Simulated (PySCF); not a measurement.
This PySCF input asks for the NMR shieldings of `CC(C)[Si](F)(Br)Br`, C$_{3}$H$_{7}$Br$_{2}$FSi; the geometry comes from GFN2-xTB.

```python
import basis_set_exchange as bse
import numpy as np
from pyscf import gto, dft
from pyscf.prop import nmr

atoms = """
C    -0.479484    1.407454    0.364533
C    -0.235095    0.122164   -0.425991
C    -1.220457   -0.967835   -0.004611
Si    1.548141   -0.481939   -0.235073
F     1.788840   -1.797591   -1.118650
Br    3.040801    0.976387   -0.939327
Br    2.022647   -1.075562    1.828940
H     0.193353    2.202113    0.045749
H    -1.501214    1.750052    0.213411
H    -0.335494    1.239419    1.431190
H    -0.403008    0.339008   -1.487502
H    -1.108960   -1.205132    1.052842
H    -1.068506   -1.879109   -0.580783
H    -2.242242   -0.629902   -0.166895
"""
names = dict.fromkeys(["C", "Si", "F", "Br", "H"], "pcSseg-1")
basis = {el: gto.basis.parse(bse.get_basis(n, elements=[el], fmt="nwchem")) for el, n in names.items()}
mol = gto.M(atom=atoms, basis=basis, charge=0, verbose=0)
mf = dft.RKS(mol, xc="PBE0")
mf.grids.level = 2
mf.grids.alignment = dft.numint.BLKSIZE   # the property module wants whole blocks of grid points
mf.conv_tol = 1e-9
mf.kernel()

calc = nmr.RKS(mf)   # GIAO
C = mf.mo_coeff
Co = C[:, mf.mo_occ > 0]
resp = mf.gen_response(singlet=True, hermi=2)
def vind(x):   # induced exchange potential for any number of trial vectors
    d = np.einsum("pi,xij,qj->xpq", C, 2 * x.reshape(-1, C.shape[1], Co.shape[1]), Co, optimize=True)
    return np.einsum("xpq,pi,qj->xij", resp(d - d.transpose(0, 2, 1)), C, Co, optimize=True).ravel()
mo1, _ = nmr.rhf.solve_mo1(calc, with_cphf=vind)
sigma = calc.kernel(mo1)
for i, s in enumerate(sigma):   # ppm
    print("%2d %-2s %9.2f" % (i, mol.atom_pure_symbol(i), np.trace(s) / 3))
```

Problem. What does it print?

Solution. 
```
 0 C     169.34
 1 C     157.36
 2 C     169.15
 3 Si    309.15
 4 F     285.58
 5 Br   2429.19
 6 Br   2488.86
 7 H      30.30
 8 H      30.63
 9 H      30.73
10 H      30.11
11 H      30.55
12 H      30.23
13 H      30.54
```

These numbers come from an equivalent density-fitted implementation of the same equations, which agrees with the script to about 0.01 ppm for H and up to a few tenths of a ppm for heavy atoms, so last digits may differ.

Relativistic effects, spin–orbit coupling among them, are left out; they matter for Br and for the light atoms bonded to it.

Size and cost of the density-fitted run: 209 basis functions, 78 s wall time on 1 thread of an Arm Neoverse N1, shared host; peak memory 0.87 GiB.
